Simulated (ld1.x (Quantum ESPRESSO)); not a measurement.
# ytterbium (Yb): PAW pseudisation with PBE, scalar-relativistic reference atom.

ld1.x (Quantum ESPRESSO) 7.5 was run on this input:

```
&input
   title='Yb', zed=70., rel=1, dft='PBE', iswitch=3,
   config='[Xe] 4f14 5d0 6s1.75 6p0',
   nld=4, rlderiv=3.20, eminld=-6.0, emaxld=5.0, deld=0.02
 /
 &inputp
   pseudotype=3, lpaw=.true., tm=.true., lloc=-1, rcloc=1.85,
   nlcc=.false.,
   which_augfun='BESSEL', rmatch_augfun=1.10,
   file_pseudopw='Yb.UPF', file_wfcaegen='ae.wfc', file_wfcncgen='nc.wfc', file_beta='beta', file_chi='chi', file_wfcusgen='us.wfc'
 /
8
5S  1  0   2.00   0.00  1.55  1.95  0.0
6S  2  0   1.75   0.00  1.55  1.95  0.0
5P  2  1   6.00   0.00  2.05  2.35  0.0
6P  3  1   0.00   0.00  2.05  2.35  0.0
5D  3  2   0.00   0.00  2.65  2.95  0.0
5D  3  2   0.00   0.50  2.65  2.95  0.0
4F  4  3  14.00   0.00  1.30  1.40  0.0
4F  4  3   0.00   0.10  1.30  1.40  0.0
 &test
   configts(1)='4f14 5s2 5p6 5d0 6s1.75 6p0'
 /
```

Command:

```bash
ld1.x < Yb.in > Yb.out
```

Output (shortened: banner, matrices, multipoles, cross overlaps and the repeated all-electron block are left out):

```
Program LD1 v.7.5
     --------------------------- All-electron run ----------------------------

     Yb
     scalar relativistic calculation

     atomic number is 70.00
     dft =PBE   lsd =0 sic =0 latt =0  beta=0.20 tr2=1.0E-14
     Exchange-correlation= PBE
                           (   1   4   3   4   0   0   0)
     mesh =1269 r(mesh) =  99.63413 a.u. xmin = -7.00 dx = 0.01250
     1 Ry =  13.60569312 eV, c = 137.03599908

     n l     nl                  e(Ry)          e(Ha)          e(eV)
     1 0     1S 1( 2.00)     -4501.5992     -2250.7996    -61247.3772
     2 0     2S 1( 2.00)      -762.7699      -381.3849    -10378.0130
     2 1     2P 1( 6.00)      -672.2033      -336.1016     -9145.7917
     3 0     3S 1( 2.00)      -172.0151       -86.0075     -2340.3846
     3 1     3P 1( 6.00)      -144.7194       -72.3597     -1969.0080
     4 0     4S 1( 2.00)       -33.9321       -16.9661      -461.6700
     4 1     4P 1( 6.00)       -24.9750       -12.4875      -339.8018
     3 2     3D 1(10.00)      -111.5130       -55.7565     -1517.2121
     5 0     5S 1( 2.00)        -4.1525        -2.0762       -56.4972
     5 1     5P 1( 6.00)        -2.1311        -1.0655       -28.9947
     4 2     4D 1(10.00)       -13.1919        -6.5959      -179.4843
     4 3     4F 1(14.00)        -0.3358        -0.1679        -4.5689
     5 2     5D 1( 0.00)        -0.1454        -0.0727        -1.9783
     6 0     6S 1( 1.75)        -0.3811        -0.1906        -5.1856
     6 1     6P 1( 0.00)        -0.1565        -0.0783        -2.1299

     final scf error:  6.6E-15 reached in  35 iterations

     Etot =  -28119.534604 Ry,  -14059.767302 Ha, -382585.758588 eV

     Ekin =   30648.182857 Ry,   15324.091428 Ha,  416989.770728 eV
     Encl =  -69216.536849 Ry,  -34608.268425 Ha, -941738.959406 eV
     Eh   =   11034.308993 Ry,    5517.154496 Ha,  150129.421983 eV
     Exc  =    -585.489605 Ry,    -292.744803 Ha,   -7965.991894 eV

     normalization and overlap integrals

     s(1S/1S) =  1.000000  <r> =   0.0197  <r2> =    0.0005  r(max) =   0.0123
     s(2S/2S) =  1.000000  <r> =   0.0833  <r2> =    0.0082  r(max) =   0.0708
     s(2P/2P) =  1.000000  <r> =   0.0741  <r2> =    0.0067  r(max) =   0.0572
     s(3S/3S) =  1.000000  <r> =   0.2167  <r2> =    0.0537  r(max) =   0.1997
     s(3P/3P) =  1.000000  <r> =   0.2162  <r2> =    0.0542  r(max) =   0.1972
     s(4S/4S) =  1.000000  <r> =   0.4879  <r2> =    0.2688  r(max) =   0.4557
     s(4P/4P) =  1.000000  <r> =   0.5182  <r2> =    0.3057  r(max) =   0.4790
     s(3D/3D) =  1.000000  <r> =   0.1961  <r2> =    0.0451  r(max) =   0.1595
     s(5S/5S) =  1.000000  <r> =   1.2082  <r2> =    1.6466  r(max) =   1.0661
     s(5P/5P) =  1.000000  <r> =   1.4502  <r2> =    2.4046  r(max) =   1.2386
     s(4D/4D) =  1.000000  <r> =   0.5601  <r2> =    0.3644  r(max) =   0.4912
     s(4F/4F) =  1.000000  <r> =   0.7901  <r2> =    0.8801  r(max) =   0.4851
     s(5D/5D) =  1.000000  <r> =   3.4273  <r2> =   15.1569  r(max) =   2.0678
     s(6S/6S) =  1.000000  <r> =   3.8156  <r2> =   16.5831  r(max) =   3.2430
     s(6P/6P) =  1.000000  <r> =   5.4219  <r2> =   33.7545  r(max) =   4.4327

     ------------------------ End of All-electron run ------------------------

     --------------------- Generating PAW atomic setup --------------------

      Generating local potential from pseudized AE potential:
      Matching radius rcloc =   1.8500

      Local pseudo, rcloc= 1.871 Estimated cut-off energy=     7.11 Ry

      Computing core charge for PAW:

       r > 0.60 : true rho core
       r < 0.60 : rho core = a sin(br)/r    a=  92.35  b=   4.15

      Integrated core pseudo-charge :  19.96
      Wfc-us  5S rcutus= 1.967  Estimated cut-off energy=    14.24 Ry
      Wfc-us  6S rcutus= 1.967  Estimated cut-off energy=    28.72 Ry
      Wfc-us  5P rcutus= 2.343  Estimated cut-off energy=    15.53 Ry
      Wfc-us  6P rcutus= 2.343  Estimated cut-off energy=    28.81 Ry
      Wfc-us  5D rcutus= 2.934  Estimated cut-off energy=    13.09 Ry
      Wfc-us  5D rcutus= 2.934  Estimated cut-off energy=    17.77 Ry
      Wfc-us  4F rcutus= 1.386  Estimated cut-off energy=    83.04 Ry
      Wfc-us  4F rcutus= 1.386  Estimated cut-off energy=    93.67 Ry

     Required augmentation: BESSEL   radius:    1.100000
     Suggested rho cutoff for augmentation: 126.19 Ry

     Estimated PAW energy =-1011.338255 Ryd

     ------------------- End of pseudopotential generation -------------------

     Computing logarithmic derivative in   3.18284
     Computing logarithmic derivative in   3.18284
     Computing the partial wave expansion
     R is outside the sphere for l=    0 j= 0.00
     R is outside the sphere for l=    0 j= 0.00
     R is outside the sphere for l=    1 j= 0.00
     R is outside the sphere for l=    1 j= 0.00
     R is outside the sphere for l=    2 j= 0.00
     R is outside the sphere for l=    2 j= 0.00
     R is outside the sphere for l=    3 j= 0.00
     R is outside the sphere for l=    3 j= 0.00

     ---------------------- Testing the pseudopotential ----------------------

     Yb
     scalar relativistic calculation

     atomic number is 70.00   valence charge is 24.00
     dft = SLA  PW   PBX  PBC   lsd =0 sic =0 latt =0  beta=0.20 tr2=1.0E-14
     mesh =1269 r(mesh) =  99.63413 xmin = -7.00 dx = 0.01250

     n l     nl             e AE (Ry)        e PS (Ry)    De AE-PS (Ry)
     4 3     4F   1(14.00)       -0.33581       -0.33603        0.00023
     1 0     5S   1( 2.00)       -4.15246       -4.15267        0.00020
     2 1     5P   1( 6.00)       -2.13107       -2.13125        0.00018
     3 2     5D   1( 0.00)       -0.14540       -0.14550        0.00010
     2 0     6S   1( 1.75)       -0.38113       -0.38121        0.00008
     3 1     6P   1( 0.00)       -0.15654       -0.15660        0.00006

     eps = 3.2E-15  iter = 12

     Etot =  -28119.534604 Ry,  -14059.767302 Ha, -382585.758588 eV
     Etotps = -1011.338221 Ry,    -505.669111 Ha,  -13759.957485 eV

     Ekin =     892.257686 Ry,     446.128843 Ha,   12139.784265 eV
     Encl =   -1795.015411 Ry,    -897.507705 Ha,  -24422.428829 eV
     Ehrt =     476.908778 Ry,     238.454389 Ha,    6488.674480 eV
     Ecxc =    -585.489275 Ry,    -292.744637 Ha,   -7965.987401 eV

     ---------------------- End of pseudopotential test ----------------------
```

The ghost test of this file was not conclusive. Its overlap operator is not positive definite in a basis up to 400 Ry (lowest eigenvalue p -0.30), so the file is unfit for use: the generalised eigenproblem breaks down once the basis is large enough, and its test numbers describe a broken file.

Generation and configuration tests took about 3.8 s on one core of a shared server CPU.

Transferability test of the new file with ld1.x, input:

```
&input
   title='Yb', zed=70., rel=1, dft='PBE', iswitch=2,
   config='[Xe] 4f14 5d0 6s1.75 6p0'
 /
 &test
   file_pseudo='Yb.UPF', nconf=8,
   configts(1)='4f14 5s2 5p6 5d0 6s1.75 6p0',
   configts(2)='4f14 5s2 5p6 5d0 6s2 6p0',
   configts(3)='4f14 5s2 5p6 5d0 6s1 6p0',
   configts(4)='4f14 5s2 5p6 5d0 6s0 6p0',
   configts(5)='4f14 5s2 5p6 5d0 6s1 6p1',
   configts(6)='4f14 5s2 5p6 5d0.5 6s1.5 6p0',
   configts(7)='4f14 5s2 5p6 5d0 6s0 6p2',
   configts(8)='4f13 5s2 5p6 5d1 6s2 6p0'
 /
```

```bash
ld1.x < Yb.test.in > Yb.test.out
```

Pseudopotential blocks of its output, shortened (energy terms left out; the distinct warnings before each block abridged to one line each):

```
     ---------------------- Testing the pseudopotential ----------------------

     n l     nl             e AE (Ry)        e PS (Ry)    De AE-PS (Ry)
     4 3     4F   1(14.00)       -0.33581       -0.33603        0.00023
     1 0     5S   1( 2.00)       -4.15246       -4.15267        0.00020
     2 1     5P   1( 6.00)       -2.13107       -2.13125        0.00018
     3 2     5D   1( 0.00)       -0.14540       -0.14550        0.00010
     2 0     6S   1( 1.75)       -0.38113       -0.38121        0.00008
     3 1     6P   1( 0.00)       -0.15654       -0.15660        0.00006

     eps = 2.5E-15  iter = 12

     Etot =  -28119.534604 Ry,  -14059.767302 Ha, -382585.758589 eV
     Etotps = -1011.338223 Ry,    -505.669111 Ha,  -13759.957501 eV

     ---------------------- End of pseudopotential test ----------------------

          ---------------------- Testing the pseudopotential ----------------------

     n l     nl             e AE (Ry)        e PS (Ry)    De AE-PS (Ry)
     4 3     4F   1(14.00)       -0.22136       -0.22163        0.00027
     1 0     5S   1( 2.00)       -4.03678       -4.03698        0.00021
     2 1     5P   1( 6.00)       -2.01541       -2.01559        0.00018
     3 2     5D   1( 0.00)       -0.04894       -0.04905        0.00011
     2 0     6S   1( 2.00)       -0.28800       -0.28810        0.00011
     3 1     6P   1( 0.00)       -0.08127       -0.08135        0.00008

     eps = 3.4E-15  iter = 14

     Etot =  -28119.618122 Ry,  -14059.809061 Ha, -382586.894904 eV
     Etotps = -1011.421804 Ry,    -505.710902 Ha,  -13761.094689 eV
     dEtot_ae =      -0.083518 Ry
     dEtot_ps =      -0.083582 Ry,   Delta E=       0.000064 Ry

     ---------------------- End of pseudopotential test ----------------------

          ---------------------- Testing the pseudopotential ----------------------

     n l     nl             e AE (Ry)        e PS (Ry)    De AE-PS (Ry)
     4 3     4F   1(14.00)       -0.71593       -0.71613        0.00020
     1 0     5S   1( 2.00)       -4.53711       -4.53749        0.00038
     2 1     5P   1( 6.00)       -2.51482       -2.51515        0.00033
     3 2     5D   1( 0.00)       -0.47471       -0.47486        0.00016
     2 0     6S   1( 1.00)       -0.68165       -0.68169        0.00003
     3 1     6P   1( 0.00)       -0.40642       -0.40646        0.00003

     eps = 5.2E-15  iter = 11

     Etot =  -28119.138079 Ry,  -14059.569039 Ha, -382580.363581 eV
     Etotps = -1010.941476 Ry,    -505.470738 Ha,  -13754.559483 eV
     dEtot_ae =       0.396526 Ry
     dEtot_ps =       0.396747 Ry,   Delta E=      -0.000221 Ry

     ---------------------- End of pseudopotential test ----------------------

          ---------------------- Testing the pseudopotential ----------------------

     n l     nl             e AE (Ry)        e PS (Ry)    De AE-PS (Ry)
     4 3     4F   1(14.00)       -1.29606       -1.29609        0.00003
     1 0     5S   1( 2.00)       -5.12455       -5.12545        0.00089
     2 1     5P   1( 6.00)       -3.09810       -3.09887        0.00076
     3 2     5D   1( 0.00)       -0.98342       -0.98392        0.00050
     2 0     6S   1( 0.00)       -1.12126       -1.12136        0.00010
     3 1     6P   1( 0.00)       -0.76823       -0.76862        0.00039

     eps = 3.6E-15  iter = 17

     Etot =  -28118.238053 Ry,  -14059.119027 Ha, -382568.118113 eV
     Etotps = -1010.041014 Ry,    -505.020507 Ha,  -13742.308074 eV
     dEtot_ae =       1.296551 Ry
     dEtot_ps =       1.297209 Ry,   Delta E=      -0.000658 Ry

     ---------------------- End of pseudopotential test ----------------------

          ---------------------- Testing the pseudopotential ----------------------

     n l     nl             e AE (Ry)        e PS (Ry)    De AE-PS (Ry)
     4 3     4F   1(14.00)       -0.33766       -0.33756       -0.00010
     1 0     5S   1( 2.00)       -4.15744       -4.15787        0.00043
     2 1     5P   1( 6.00)       -2.13514       -2.13530        0.00017
     3 2     5D   1( 0.00)       -0.12793       -0.12792       -0.00001
     2 0     6S   1( 1.00)       -0.35422       -0.35425        0.00003
     3 1     6P   1( 1.00)       -0.13168       -0.13173        0.00005

     eps = 7.5E-15  iter = 12

     Etot =  -28119.403492 Ry,  -14059.701746 Ha, -382583.974716 eV
     Etotps = -1011.207050 Ry,    -505.603525 Ha,  -13758.172805 eV
     dEtot_ae =       0.131112 Ry
     dEtot_ps =       0.131173 Ry,   Delta E=      -0.000060 Ry

     ---------------------- End of pseudopotential test ----------------------

          ---------------------- Testing the pseudopotential ----------------------

     n l     nl             e AE (Ry)        e PS (Ry)    De AE-PS (Ry)
     4 3     4F   1(14.00)       -0.21011       -0.21099        0.00088
     1 0     5S   1( 2.00)       -4.02288       -4.02250       -0.00038
     2 1     5P   1( 6.00)       -2.00351       -2.00333       -0.00018
     3 2     5D   1( 0.50)       -0.04912       -0.04920        0.00008
     2 0     6S   1( 1.50)       -0.28889       -0.28896        0.00007
     3 1     6P   1( 0.00)       -0.08650       -0.08653        0.00003

     eps = 9.6E-15  iter = 16

     Etot =  -28119.498494 Ry,  -14059.749247 Ha, -382585.267282 eV
     Etotps = -1011.302073 Ry,    -505.651037 Ha,  -13759.465663 eV
     dEtot_ae =       0.036110 Ry
     dEtot_ps =       0.036149 Ry,   Delta E=      -0.000039 Ry

     ---------------------- End of pseudopotential test ----------------------

          ---------------------- Testing the pseudopotential ----------------------

     n l     nl             e AE (Ry)        e PS (Ry)    De AE-PS (Ry)
     4 3     4F   1(14.00)       -0.44305       -0.44264       -0.00041
     1 0     5S   1( 2.00)       -4.26704       -4.26762        0.00059
     2 1     5P   1( 6.00)       -2.24320       -2.24330        0.00009
     3 2     5D   1( 0.00)       -0.19968       -0.19948       -0.00020
     2 0     6S   1( 0.00)       -0.40886       -0.40880       -0.00007
     3 1     6P   1( 2.00)       -0.17232       -0.17234        0.00002

     eps = 4.5E-15  iter = 14

     Etot =  -28119.174089 Ry,  -14059.587045 Ha, -382580.853531 eV
     Etotps = -1010.977598 Ry,    -505.488799 Ha,  -13755.050953 eV
     dEtot_ae =       0.360515 Ry
     dEtot_ps =       0.360625 Ry,   Delta E=      -0.000110 Ry

     ---------------------- End of pseudopotential test ----------------------

          Warning: n=1, l=0 expected 0 nodes, found 1
     Warning: n=2, l=1 expected 0 nodes, found 1
     Warning: n=4, l=3 expected 0 nodes, found 1
     ---------------------- Testing the pseudopotential ----------------------

     n l     nl             e AE (Ry)        e PS (Ry)    De AE-PS (Ry)
     4 3     4F   1(13.00)       -0.70649       -0.65925       -0.04724  !
     1 0     5S   1( 2.00)       -4.36142       -4.34270       -0.01873  !
     2 1     5P   1( 6.00)       -2.27997       -2.26170       -0.01827  !
     3 2     5D   1( 1.00)       -0.13672       -0.13194       -0.00478
     2 0     6S   1( 2.00)       -0.33616       -0.33881        0.00265
     3 1     6P   1( 0.00)       -0.09848       -0.10028        0.00180

     eps = 4.3E-15  iter = 26

     Etot =  -28119.247771 Ry,  -14059.623885 Ha, -382581.856019 eV
     Etotps = -1011.067299 Ry,    -505.533650 Ha,  -13756.271403 eV
     dEtot_ae =       0.286834 Ry
     dEtot_ps =       0.270923 Ry,   Delta E=       0.015910 Ry

     ---------------------- End of pseudopotential test ----------------------
```
